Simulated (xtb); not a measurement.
The aim was a calculation of CH₂NO (SMILES N[C]=O), doublet, at a GFN2-xTB geometry with GFN2-xTB with ALPB(water) in xtb.

xtb was given this input:
```
$ xtb mol.xyz --gfn 2 --chrg 0 --uhf 1 --alpb water --json

# file mol.xyz
5

O    -0.26239492    1.20792016   -0.01400583
C    -0.41467571    0.01679901    0.00061495
N     0.43485650   -0.99377497    0.01109142
H     0.09501155   -1.93993374    0.02313653
H     0.58685901   -0.97487824    0.01056478
```

The log (banner, timings and long lists left out):

```
   ID    Z sym.   atoms
    1    8 O      1
    2    6 C      2
    3    7 N      3
    4    1 H      4, 5

           -------------------------------------------------
          |                Calculation Setup                |
           -------------------------------------------------

           -------------------------------------------------
          |                 G F N 2 - x T B                 |
           -------------------------------------------------

      * Solvation model:               ALPB
        Solvent                        water
        Parameter file                 internal GFN2-xTB/ALPB
        Dielectric constant                8.0200E+01
        Reference state                gsolv [1 M gas/solution]
        Free energy shift                  1.0808E-03 Eh       6.7819E-01 kcal/mol
        Temperature                        2.9815E+02 K
        Density                            1.0000E+00 kg/L
        Solvent mass                       1.8000E+01 g/mol
        Interaction kernel             P16
        Born radius scaling (c1)           1.4744E+00
        Born radii integrator          GBOBC
        Born offset                        0.0000E+00 a0       0.0000E+00 AA
        H-bond correction              true
        Ion screening                  false
        Surface tension                    1.0000E-05 Eh       1.5569E+01 dyn/cm
        Grid points                               230 per atom

          ...................................................
          :                      SETUP                      :
          :.................................................:
          :  # basis functions                  14          :
          :  # atomic orbitals                  14          :
          :  # shells                            8          :
          :  # electrons                        17          :
          :  max. iterations                   250          :
          :  Hamiltonian                  GFN2-xTB          :
          :  restarted?                      false          :
          :  GBSA solvation                   true          :
          :  PC potential                    false          :
          :  electronic temp.          300.0000000     K    :
          :  accuracy                    1.0000000          :
          :  -> integral cutoff          0.2500000E+02      :
          :  -> integral neglect         0.1000000E-07      :
[...]
        13                          0.6605381              17.9742
        14                         19.7173263             536.5358
      -------------------------------------------------------------
                  HL-Gap            0.0777327 Eh            2.1152 eV
             Fermi-level           -0.3035873 Eh           -8.2610 eV

     #   Z          covCN         q      C6AA      α(0)
     1   8 O        0.856    -0.425    22.184     6.315
     2   6 C        2.278     0.162    26.083     8.284
     3   7 N        2.634    -0.378    29.763     8.102
     4   1 H        0.863     0.308     0.689     1.300
     5   1 H        1.377     0.332     0.617     1.227

 Mol. C6AA /au·bohr⁶  :        283.580831
 Mol. C8AA /au·bohr⁸  :       6342.719386
 Mol. α(0) /au        :         25.227521

Wiberg/Mayer (AO) data.
largest (>0.10) Wiberg bond orders for each atom

 ---------------------------------------------------------------------------
     #   Z sym  total        # sym  WBO       # sym  WBO       # sym  WBO
 ---------------------------------------------------------------------------
     1   8 O    2.116 --     2 C    1.896     3 N    0.193
     2   6 C    3.339 --     1 O    1.896     3 N    1.395
     3   7 N    3.262 --     2 C    1.395     4 H    0.846     5 H    0.828
                             1 O    0.193
     4   1 H    0.905 --     3 N    0.846
     5   1 H    0.890 --     3 N    0.828
 ---------------------------------------------------------------------------

Topologies differ in total number of bonds
Writing topology from bond orders to xtbtopo.mol

molecular dipole:
                 x           y           z       tot (Debye)
 q only:        0.196      -1.997       0.024
   full:        0.299      -2.073       0.024       5.324
molecular quadrupole (traceless):
                xx          xy          yy          xz          yz          zz
 q only:       -0.704       0.268       1.645      -0.004      -0.032      -0.941
  q+dip:       -1.122       0.539       1.692      -0.005      -0.028      -0.570
   full:       -1.087       0.585       1.245      -0.005      -0.018      -0.158

           -------------------------------------------------
          | TOTAL ENERGY                4.738073697115 Eh   |
          | GRADIENT NORM             105.156198915966 Eh/α |
          | HOMO-LUMO GAP               2.115214903442 eV   |
           -------------------------------------------------

normal termination of xtb
```

Q: What went wrong, and how is it mended?

A: Atom 5 was placed far too close to atom 3. The run ends without an error, but with the wrong result: 4.73807 Eh against -10.07378 Eh for the correct input (14.81 Eh). Signs: gap 2.12 eV in place of 2.69 eV; gradient norm 105.156 Eh/bohr in place of 0.037 Eh/bohr. Mend: move it back to a bonding distance.
```diff
-H     0.58685901   -0.97487824    0.01056478
+H      1.44820656    -0.86779678     0.00758046
```
